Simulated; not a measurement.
The numbers below are computed, except where a source is named.
All-electron atom: Re IV in [Xe] 4f14 5d4 (the NIST ground configuration). Level of theory: Dirac Kohn-Sham, PBEsol, spin-unpolarised, spherical densities, finite nucleus; open shells fill j = l - 1/2 first; Fermi nuclear charge, rms radius 5.3698 fm (a radial shooting solver on a logarithmic mesh with Libxc functionals).

Unscreened Slater integrals over Kohn-Sham orbitals (cm^-1). Large and small components are both included. Empty in this configuration: 5d5/2.

integral          value
F0(5d3/2,5d3/2)  119760
F2(5d3/2,5d3/2)   62575
F0(5d3/2,4f7/2)  153960
F2(5d3/2,4f7/2)   36726
G3(5d3/2,4f7/2)   12275
G5(5d3/2,4f7/2)  9603.0
F0(5d3/2,4f5/2)  154190
F2(5d3/2,4f5/2)   36199
G1(5d3/2,4f5/2)   13419
G3(5d3/2,4f5/2)   11922
F0(5d3/2,5p3/2)  135500
F2(5d3/2,5p3/2)   67746
G1(5d3/2,5p3/2)   82521
G3(5d3/2,5p3/2)   50972
F0(5d3/2,5d5/2)  118120
F2(5d3/2,5d5/2)   61698
G2(5d3/2,5d5/2)   61639
G4(5d3/2,5d5/2)   40820
F0(4f7/2,4f7/2)  345910
F2(4f7/2,4f7/2)  168080
F4(4f7/2,4f7/2)  106220
F6(4f7/2,4f7/2)   76638
F0(4f7/2,4f5/2)  348440
F2(4f7/2,4f5/2)  169320
F4(4f7/2,4f5/2)  107010
G2(4f7/2,4f5/2)  168630
G4(4f7/2,4f5/2)  106590
G6(4f7/2,4f5/2)   76916
F0(4f7/2,5p3/2)  197600
F2(4f7/2,5p3/2)   61747
G2(4f7/2,5p3/2)   25831
G4(4f7/2,5p3/2)   21155
F0(4f7/2,5d5/2)  150190
F2(4f7/2,5d5/2)   34795
F4(4f7/2,5d5/2)   16286
G1(4f7/2,5d5/2)   12760
G3(4f7/2,5d5/2)   11370
G5(4f7/2,5d5/2)  8924.5
F0(4f5/2,4f5/2)  351020
F2(4f5/2,4f5/2)  170620
F4(4f5/2,4f5/2)  107850
F0(4f5/2,5p3/2)  198060
F2(4f5/2,5p3/2)   61065
G2(4f5/2,5p3/2)   25022
G4(4f5/2,5p3/2)   20594
F0(4f5/2,5d5/2)  150410
F2(4f5/2,5d5/2)   34289
F4(4f5/2,5d5/2)   15945
G1(4f5/2,5d5/2)   12253
G3(4f5/2,5d5/2)   11015
G5(4f5/2,5d5/2)  8666.6
F0(5p3/2,5p3/2)  160870
F2(5p3/2,5p3/2)   86772
F0(5p3/2,5d5/2)  133010
F2(5p3/2,5d5/2)   65658
G1(5p3/2,5d5/2)   78743
G3(5p3/2,5d5/2)   48650
F0(5d5/2,5d5/2)  116560
F2(5d5/2,5d5/2)   60936
F4(5d5/2,5d5/2)   40348

Cost: the calculation behind this took 0.2 s of wall time on one thread (processor not recorded).
